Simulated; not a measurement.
The same isomerisation along the group O, S, Se.

Isolated molecules relaxed with PBE0-D4/def2-TZVP; ΔE leaves out vibrations. CCSD(T)/CBS adds triple-zeta CCSD(T) − MP2 to the extrapolated MP2 energy (def2 sets, frozen cores). DFT in def2-TZVPP. For Se outer-core shells are correlated without core-valence functions, which leaves a few kJ/mol of doubt a bond. Scalar relativity is left out up to krypton. Each species was taken in one conformer, which may not be the lowest.

```csv
reaction,HF/CBS(def2) (kJ/mol),r2SCAN-D4 (kJ/mol),CCSD(T)/CBS(def2) (kJ/mol)
`C[SiH]1CO1` → `C=C(O)[SiH3]`,59,85,78
`C[SiH]1CS1` → `C=C([SiH3])S`,103,134,124
`C[SiH]1C[Se]1` → `C=C([SiH3])[SeH]`,118,149,140
```

Largest T1 diagnostic: 0.013, for `C[SiH]1CO1`.

Wall times of runs on species here: PBE0-D4/def2-TZVP vibrational analysis (4 runs), 2.1 to 3.3 min each. They ran on 2 threads of Arm Neoverse V1 or Arm Neoverse V2. Shared hosts; development build.
